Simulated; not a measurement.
Ideal-gas functions of Al2FH3OSi (`O[SiH]1[AlH][Al]1[F]`) at 600 K and 1 bar, from a frequency run at PBE0-D4/def2-TZVP.

Molar mass 120.07 g/mol, point group C1 (symmetry number 1), electronic degeneracy 1, moments of inertia 153.794, 333.626, 482.678 u Å². Harmonic wavenumbers (cm⁻¹, unscaled): 88, 125, 157, 207, 237, 298, 352, 404, 431, 460, 514, 763, 840, 904, 911, 1488, 1877, 3889.

Use S(trans) = R[1.5 ln M + 2.5 ln T − 1.1517]; rotational temperatures θ = 24.2544 K / I; S(rot) = R[ln(√π/σ · √(T³/θAθBθC)) + 1.5]; for each mode x = 1.438777 ν̃/T, S = R[x/(eˣ − 1) − ln(1 − e⁻ˣ)] and H = RT x/(eˣ − 1); 1 cm⁻¹ = 0.0119627 kJ/mol; R = 8.31446 J/(mol·K).

Q: By hand: the entropy, in J/(mol·K).

A: Translation 183.1. Rotation: θ = 0.1577, 0.0727, 0.0502 K, giving 128.0. Vibration, mode by mode: 21.27, 18.36, 16.49, 14.22, 13.12, 11.28, 9.97, 8.90, 8.40, 7.91, 7.08, 4.36, 3.77, 3.34, 3.30, 1.10, 0.51, 0.01, in all 153.4. Electronic 0.0. Sum 464.5 J/(mol·K).

Q: By hand: H − E and G − E in kJ/mol, counted from the electronic energy.

A: Zero-point energy ½ × 13945 × 0.0119627 = 83.4; thermal vibration 44.9; translation, rotation and pV give 4 RT = 20.0. H − E = 148.3 kJ/mol, and G − E = 148.3 − 600 × 464.5/1000 = -130.4 kJ/mol.

Vibration gives 33 % of the entropy, 39.6 J/(mol·K) of it from the modes under 150 cm⁻¹: soft modes count most, and the harmonic formula is weakest for them. The sum counts one conformer and one mirror image; others add a mixing term.

Wall times of runs on this molecule (8 atoms): PBE0-D4/def2-TZVP relaxation, 69 s; PBE0-D4/def2-TZVP vibrational analysis, 3.1 min. They ran on 2 threads of Arm Neoverse V1. The hosts were shared with other jobs. The program was a development build.
